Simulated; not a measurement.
A set of 12 reactions (silylene extrusion), with CCSD(T)/CBS values in kJ/mol:

```csv
reaction,ΔE
`B[Si](C)(F)Cl` → `BF` + `C[Si]Cl`,170.7
`Cl[SiH2][SnH3]` → `[SiH]Cl` + `[SnH4]`,222.1
`O=COC[SiH2]Cl` → `COC=O` + `[SiH]Cl`,180.1
`C/C([SiH3])=C\F` → `C/C=C\F` + `[SiH2]`,240.4
`CO[SiH](C)N` → `COC` + `N[SiH]`,353.0
`CO[SiH2]O[SiH](O)O` → `O[SiH](O)O` + `CO[SiH]`,312.4
`[GeH3][SiH2][GeH2][SiH2][GeH2][GeH3]` → `[GeH3][GeH2][SiH2][GeH2][GeH3]` + `[SiH2]`,248.1
`O[SiH2]C[SiH2]S` → `O[SiH2]CS` + `[SiH2]`,352.5
`C=C[Si@H](O)[Si@@H](O)Cl` → `C=C[SiH](O)O` + `[SiH]Cl`,169.1
`CO[SiH2][SiH2]Cl` → `[SiH3]Cl` + `CO[SiH]`,171.9
`O[SiH2]CBr` → `CBr` + `O[SiH]`,186.5
`N[SiH](Cl)Br` → `ClBr` + `N[SiH]`,497.7
```

Program: an electronic-structure code. Geometries: PBE0-D4/def2-TZVP. ΔE: electronic, gas phase. CCSD(T)/CBS is the MP2 limit (def2-TZVPP, def2-QZVPP) plus CCSD(T) − MP2 in def2-TZVPP, frozen cores. This one scheme is used for every species. Double bonds are as drawn, so ΔE can hold a change between cis and trans. DFT in def2-TZVPP. B3LYP here is the variant with VWN-RPA as its local correlation; programs differ in this. Elements past krypton have def2 core potentials. For Br, Ge, Sn outer-core shells are correlated without core-valence functions, which leaves a few kJ/mol of doubt a bond. Scalar relativity is left out up to krypton. One conformer a species, not always the lowest.

(1) Give the mean, mean absolute and largest difference (level minus CCSD(T)/CBS, kJ/mol) for: r2SCAN-D4, PBE0-D4, B2PLYP, PBE, r2SCAN, PBE0, B3LYP, HF/def2-TZVPP, MP2/def2-TZVPP, SCS-MP2/def2-TZVPP, HF/def2-QZVPP, HF/CBS(def2), MP2/CBS(def2), CCSD/CBS(def2). (Estimate.)

The largest T1 diagnostic in the set is 0.016, for `O[SiH]` (customary mark 0.02).

CCSD(T)/CBS is a level of theory with its own doubt, and the functionals carry their triple-zeta basis error, so these figures describe this set and don't rank the functionals.

Answers

(1) Computed: 
```json
{"level": "r2SCAN-D4", "mean": "15.5", "mean absolute": "15.5", "largest": "22.3"}
{"level": "PBE0-D4", "mean": "8.3", "mean absolute": "9.1", "largest": "19.2"}
{"level": "B2PLYP", "mean": "-11.2", "mean absolute": "11.2", "largest": "-13.9"}
{"level": "PBE", "mean": "-15.3", "mean absolute": "15.4", "largest": "-35.5"}
{"level": "r2SCAN", "mean": "12.6", "mean absolute": "12.6", "largest": "19.1"}
{"level": "PBE0", "mean": "-0.7", "mean absolute": "5.5", "largest": "-12.4"}
{"level": "B3LYP", "mean": "-25.6", "mean absolute": "25.6", "largest": "-38.8"}
{"level": "HF/def2-TZVPP", "mean": "-16.4", "mean absolute": "17.4", "largest": "-38.5"}
{"level": "MP2/def2-TZVPP", "mean": "11.2", "mean absolute": "11.2", "largest": "26.2"}
{"level": "SCS-MP2/def2-TZVPP", "mean": "-1.7", "mean absolute": "3.2", "largest": "-6.8"}
{"level": "HF/def2-QZVPP", "mean": "-16.1", "mean absolute": "17.2", "largest": "-39.2"}
{"level": "HF/CBS(def2)", "mean": "-16.1", "mean absolute": "17.2", "largest": "-39.3"}
{"level": "MP2/CBS(def2)", "mean": "19.0", "mean absolute": "19.0", "largest": "35.3"}
{"level": "CCSD/CBS(def2)", "mean": "-2.4", "mean absolute": "2.7", "largest": "-7.1"}
```

Wall-clock times of runs on species here (2 to 20 atoms): PBE0-D4/def2-TZVPP single point (30 runs), 0.25 to 8.5 s each on 2 to 6 threads, plus one NVIDIA H100 GPU for 5 of the runs; r2SCAN-D4/def2-TZVPP single point (30 runs), 0.55 to 8.5 s each on 2 to 6 threads, plus one NVIDIA H100 GPU for 5 of the runs; CCSD(T)/def2-QZVPP single point (8 runs), 2.1 to 30 s each on 2 to 4 threads, plus one NVIDIA H100 GPU for 2 of the runs; PBE0-D4/def2-TZVP relaxation (30 runs), 1.3 to 57 s each on 2 to 6 threads, plus one NVIDIA H100 GPU for 5 of the runs; CCSD(T)/def2-TZVPP single point (30 runs), 0.35 s to 5.5 min each on 2 to 6 threads, plus one NVIDIA H100 GPU for 5 of the runs; PBE0-D4/def2-TZVP vibrational analysis (21 runs), 0.9 s to 4.7 min each on 2 to 4 threads. They ran on various AMD EPYC, Arm Neoverse and Intel Xeon processors (where recorded). Some hosts and some GPUs were shared, so the times are rough. The program was a development build.
